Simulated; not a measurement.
Results of a calculation; reference values are marked as such.
Re68+, configuration [He] 2p3 3p2 (not the ground configuration). Level of theory: scalar-relativistic Kohn-Sham, PBEsol, spin-unpolarised, spherical densities, finite nucleus; Fermi nuclear charge, rms radius 5.3698 fm (a radial shooting solver on a logarithmic mesh with Libxc functionals).

Local quantities along the radius. ELF = 1/(1 + alpha^2) is the electron localisation function; alpha = (tau - tau_W)/tau_unif compares the Pauli kinetic energy density with that of the uniform gas. tau is taken from the large components.

```
   r/bohr * ELF (the largest magnitude, 1, reaches the edge; | marks zero)
 0.001142 |                                                      *
 0.001406 |                                                      *
 0.001745 |                                                      *
 0.002148 |                                                      *
 0.002666 |                                                      *
 0.003309 |                                                      *
 0.004074 |                                                      *
 0.005056 |                                                      *
 0.006275 |                                                      *
 0.007726 |                                                      *
 0.009589 |                                                     *
   0.0119 |                                                     *
  0.01465 |                                                  *
  0.01819 |                                            *
  0.02239 |                                *
  0.02779 |                    *
  0.03449 |                *
  0.04246 |                  *
   0.0527 |                     *
  0.06541 |                   *
  0.08053 |         *
  0.09995 |  *
    0.124 |   *
   0.1527 |             *
   0.1895 |                     *
   0.2334 |                 *
   0.2896 |     *
   0.3595 |*
   0.4426 *
   0.5493 *
```

On this mesh the ELF has minima near r = 0.034, 0.11 bohr, which separate the shells, and maxima near 0.058 (0.41), 0.19 (0.41).

Time and hardware: the calculation behind this took 0.04 s of wall time on one thread (processor not recorded).
